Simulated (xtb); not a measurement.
C₆H₁₄Se, charge +1, doublet, geometry from GFN2-xTB (a state made from the parent by changing its charge; the spin is typed, not shown lowest). Base run: GFN2-xTB in xtb.

Here is a job for xtb.
```
$ xtb mol.xyz --gfn 2 --chrg 1 --uhf 1 --json

# file mol.xyz
21

C      2.05950006     0.96665272     1.04727159
C      1.44517531    -0.37054547     0.65574128
C      2.46758403    -1.34118426     0.10240029
Se     0.04441518    -0.02053221    -0.72361935
C     -1.51012594     0.36898858     0.46844313
C     -2.40514996     1.39707461    -0.19241692
C     -2.22921737    -0.94588539     0.73780365
H      2.58308967     1.41798213     0.20661849
H      2.78445127     0.79367771     1.84087247
H      1.31577984     1.66891908     1.42087076
H      0.91010986    -0.80484702     1.50562594
H      2.00978398    -2.28611468    -0.18436482
H      3.21326434    -1.54659297     0.86811592
H      2.98442504    -0.92516663    -0.76042411
H     -1.07705426     0.76037927     1.39345625
H     -1.87239715     2.32595774    -0.38771140
H     -2.81554331     1.02380064    -1.12883350
H     -3.23953569     1.61951293     0.47011767
H     -1.57378561    -1.68727914     1.19245994
H     -2.65018171    -1.35768516    -0.17750418
H     -3.04911936    -0.75505345     1.42830057
```

Variants of this job, named by their change:

```tsv
change	ΔE vs base (kcal/mol)	SCF cycles
base	0.000	11
charge = 2; multiplicity = 3	422.9	18
charge = 1; multiplicity = 4	126.1	16
charge = 1; multiplicity = 6	280.6	13
charge = 0; multiplicity = 1	-286.0	11
charge = 3; multiplicity = 2	944.3	27
charge = 2; multiplicity = 1	415.8	18
```

All states are at the same geometry, so the differences are vertical. In GFN-xTB differences between charges lack an empirical shift and aren't ionisation energies, and spin states lack spin polarisation.
